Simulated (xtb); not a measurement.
C7H7, charge +1, singlet, geometry from GFN2-xTB (a state made from the parent by changing its charge); GFN2-xTB with ALPB(methanol) (xtb).

Input for xtb:
```
$ xtb mol.xyz --gfn 2 --chrg 1 --alpb methanol --json

# file mol.xyz
14

C      1.00775667    -0.50718919     0.64955833
C      1.57459594    -0.20790200    -0.44432636
C      0.28616887     0.67068807    -0.79474625
C     -0.86067672    -0.30333945    -1.09620792
C     -1.20690326    -0.89185840     0.03565808
C     -0.32488913    -0.28032693     1.14656518
C     -0.22362313     1.17909873     0.59808695
H      2.45556630    -0.34108755    -1.02824420
H      0.55776112     1.41929589    -1.53534718
H     -1.28266768    -0.41423195    -2.07663360
H     -1.95628694    -1.63288285     0.22907774
H     -0.58026956    -0.46558062     2.18081297
H      0.48561711     1.81115741     1.12981011
H     -1.19429584     1.66830475     0.53299621
```

The log (banner, timings and long lists left out):

```
   ID    Z sym.   atoms
    1    6 C      1-7
    2    1 H      8-14

           -------------------------------------------------
          |                Calculation Setup                |
           -------------------------------------------------

           -------------------------------------------------
          |                 G F N 2 - x T B                 |
           -------------------------------------------------

      * Solvation model:               ALPB
        Solvent                        methanol
        Parameter file                 internal GFN2-xTB/ALPB
        Dielectric constant                3.2700E+01
        Reference state                gsolv [1 M gas/solution]
        Free energy shift                  3.9449E-03 Eh       2.4755E+00 kcal/mol
        Temperature                        2.9815E+02 K
        Density                            7.9200E-01 kg/L
        Solvent mass                       3.2040E+01 g/mol
        Interaction kernel             P16
        Born radius scaling (c1)           1.6600E+00
        Born radii integrator          GBOBC
        Born offset                        0.0000E+00 a0       0.0000E+00 AA
        H-bond correction              true
        Ion screening                  false
        Surface tension                    1.0000E-05 Eh       1.5569E+01 dyn/cm
        Grid points                               230 per atom

          ...................................................
          :                      SETUP                      :
          :.................................................:
          :  # basis functions                  35          :
          :  # atomic orbitals                  35          :
          :  # shells                           21          :
          :  # electrons                        34          :
          :  max. iterations                   250          :
          :  Hamiltonian                  GFN2-xTB          :
          :  restarted?                      false          :
          :  GBSA solvation                   true          :
          :  PC potential                    false          :
          :  electronic temp.          300.0000000     K    :
          :  accuracy                    1.0000000          :
          :  -> integral cutoff          0.2500000E+02      :
          :  -> integral neglect         0.1000000E-07      :
          :  -> SCF convergence          0.1000000E-05 Eh   :
[...]
         :: total energy             -18.026737797890 Eh    ::
[...]
 Mol. C8AA /au·bohr⁸  :      46597.999106
 Mol. α(0) /au        :         67.235113

Wiberg/Mayer (AO) data.
largest (>0.10) Wiberg bond orders for each atom

 ---------------------------------------------------------------------------
     #   Z sym  total        # sym  WBO       # sym  WBO       # sym  WBO
 ---------------------------------------------------------------------------
     1   6 C    3.687 --     2 C    2.089     6 C    1.085     3 C    0.267
                             7 C    0.109
     2   6 C    3.942 --     1 C    2.089     8 H    0.936     3 C    0.738
     3   6 C    3.907 --     4 C    0.974     7 C    0.949     9 H    0.924
                             2 C    0.738     1 C    0.267
     4   6 C    3.975 --     5 C    1.968     3 C    0.974    10 H    0.947
     5   6 C    3.972 --     4 C    1.968    11 H    0.956     6 C    0.926
     6   6 C    3.954 --     1 C    1.085    12 H    0.942     5 C    0.926
                             7 C    0.899
     7   6 C    3.954 --    13 H    0.966    14 H    0.951     3 C    0.949
                             6 C    0.899     1 C    0.109
     8   1 H    0.967 --     2 C    0.936
     9   1 H    0.977 --     3 C    0.924
    10   1 H    0.986 --     4 C    0.947
    11   1 H    0.988 --     5 C    0.956
    12   1 H    0.979 --     6 C    0.942
    13   1 H    0.987 --     7 C    0.966
    14   1 H    0.984 --     7 C    0.951
 ---------------------------------------------------------------------------

Topologies differ in total number of bonds
Writing topology from bond orders to xtbtopo.mol

molecular dipole:
                 x           y           z       tot (Debye)
 q only:        0.382       0.349      -0.099
   full:        0.605       0.228      -0.027       1.645
molecular quadrupole (traceless):
                xx          xy          yy          xz          yz          zz
 q only:        1.601       0.991      -2.438      -2.522      -0.672       0.837
  q+dip:        1.782       1.821      -4.269      -3.817      -2.063       2.487
   full:        1.708       0.837      -2.973      -2.498      -1.506       1.265

           -------------------------------------------------
          | TOTAL ENERGY              -18.026737797890 Eh   |
          | GRADIENT NORM               0.003226425045 Eh/α |
          | HOMO-LUMO GAP               1.730187145423 eV   |
           -------------------------------------------------

normal termination of xtb
```
